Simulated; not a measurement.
Correlation energies from several functionals, in hartree. Species: S+ [Ne] 3s2 3p3; Tc [Kr] 4d5 5s2; Ar17+ 1s1; Zn+ [Ar] 3d10 4s1; Be [He] 2s2. Method: non-relativistic Kohn-Sham, PBE, spin-polarised, spherical densities, point nucleus; computed with a radial shooting solver on a logarithmic mesh with Libxc functionals. Every spin shell is full or empty, so the densities are truly spherical. Functionals are evaluated on that one density, not self-consistently.

\begin{tabular}{lrrrrr}
functional & S+ & Tc & Ar17+ & Zn+ & Be \\ \hline
PW92 & -1.1567 & -3.9374 & -0.058118 & -2.6072 & -0.22437 \\
VWN5 & -1.1627 & -3.9554 & -0.058035 & -2.6198 & -0.22511 \\
Wigner & -0.69807 & -2.1822 & 0 & -1.5241 & -0.18369 \\
PBE & -0.54127 & -2.1461 & -0.0060916 & -1.3756 & -0.085423 \\
PBEsol & -0.63551 & -2.4443 & -0.0086894 & -1.5761 & -0.10441 \\
P86 & -0.61486 & -2.4447 & -0.021356 & -1.5603 & -0.093238 \\
PW91 & -0.59624 & -2.3253 & -0.010088 & -1.4945 & -0.094175 \\
AM05 & -1.0479 & -3.6544 & -0.050672 & -2.4022 & -0.19651 \\
OP (B88) & -0.56329 & -2.0034 & 0 & -1.3488 & -0.099795 \\
TPSS & -0.54702 & -2.1482 & 0 & -1.3778 & -0.086894 \\
revTPSS & -0.56135 & -2.1790 & 0 & -1.3991 & -0.092460 \\
SCAN & -0.53955 & -2.1605 & 0 & -1.3913 & -0.083414 \\
r2SCAN & -0.54465 & -2.1775 & 0 & -1.3992 & -0.083600 \\
B95 & -0.62982 & -2.5959 & 0 & -1.6468 & -0.092817 \\
\end{tabular}

Time and hardware: 5 timed runs behind this took 0.08 to 0.3 s of wall time each (median 0.19 s), on one thread (processor not recorded).
